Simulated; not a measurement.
Reactions of `C[O][SnH2][Se]C`.

Gas-phase electronic energies from the program, PBE0-D4/def2-TZVP geometries. CBS: MP2 limit from def2 TZ/QZ plus the TZ coupled-cluster correction, frozen cores. This one scheme is used for every species. Functionals use def2-TZVPP. def2 core potentials past Kr. For As, Br, Ga, Ge, Se, Sn outer-core shells are correlated without core-valence functions, which leaves a few kJ/mol of doubt a bond. Scalar relativity is left out up to krypton. One conformer a species, not always the lowest.

```
                                                                              reaction  CCSD(T)/CBS(def2) (kcal/mol)
                               `C[O][SnH2][Se]C` + CH₃SH → `C[O][SnH2][S]C` + `C[SeH]`                             ?
            `C[O][SnH2][Se]C` + `C[Se][SiH2]O` → `C[O][SnH2][OH]` + `C[Se][SiH2][Se]C`                          20.3
`C[O][SnH2][Se]C` + `[CH3][GeH]([F])[Cl]` → `C[Se][Ge]([CH3])([F])[Cl]` + `C[O][SnH3]`                           6.2
                                `C[O][SnH2][Se]C` + NH₃ → `C[O][SnH2][NH2]` + `C[SeH]`                          20.6
                             `C[O][SnH2][Se]C` + CH₃NH₂ → `C[NH][SnH2][O]C` + `C[SeH]`                          20.3
               `C[O][SnH2][Se]C` + `[F][GaH][Br]` → `C[Se][GaH][F]` + `C[O][SnH2][Br]`                             ?
                      `C[O][SnH2][Se]C` + `O[AsH2]` → `C[Se][AsH2]` + `C[O][SnH2][OH]`                          -2.0
                        `C[O][SnH2][Se]C` + `N=C(O)O` → `COC(=N)O` + `C[O][SnH2][SeH]`                           7.8
           `C[O][SnH2][Se]C` + `Cl[SiH2][GeH3]` → `C[Se][SnH2][Cl]` + `CO[SiH2][GeH3]`                         -15.1
                 `C[O][SnH2][Se]C` + `[NH2][GeH3]` → `C[O][SnH2][NH2]` + `C[Se][GeH3]`                             ?
```

Question: Fill in the missing values. (Best estimate.)

Answer: Computed: `C[O][SnH2][Se]C` + CH₃SH → `C[O][SnH2][S]C` + `C[SeH]`: +5.8 kcal/mol; `C[O][SnH2][Se]C` + `[F][GaH][Br]` → `C[Se][GaH][F]` + `C[O][SnH2][Br]`: -2.2 kcal/mol; `C[O][SnH2][Se]C` + `[NH2][GeH3]` → `C[O][SnH2][NH2]` + `C[Se][GeH3]`: +5.6 kcal/mol.

Largest T1 diagnostic: 0.014, for `C[O][SnH2][OH]`.

Wall-clock times of runs on species here (4 to 14 atoms): PBE0-D4/def2-TZVPP single point (27 runs), 0.35 to 8.5 s each on 2 to 4 threads, plus one NVIDIA H100 GPU for 5 of the runs; PBE0-D4/def2-TZVP relaxation (27 runs), 2.4 s to 2 min each on 2 to 4 threads, plus one NVIDIA H100 GPU for 6 of the runs; CCSD(T)/def2-TZVPP single point (27 runs), 1.4 s to 4.7 min each on 2 to 4 threads, plus one NVIDIA H100 GPU for 7 of the runs; PBE0-D4/def2-TZVP vibrational analysis (20 runs), 7.5 s to 7.6 min each on 2 to 4 threads. They ran on various AMD EPYC, Arm Neoverse and Intel Xeon processors (where recorded). Some hosts and some GPUs were shared, and the program was a development build.
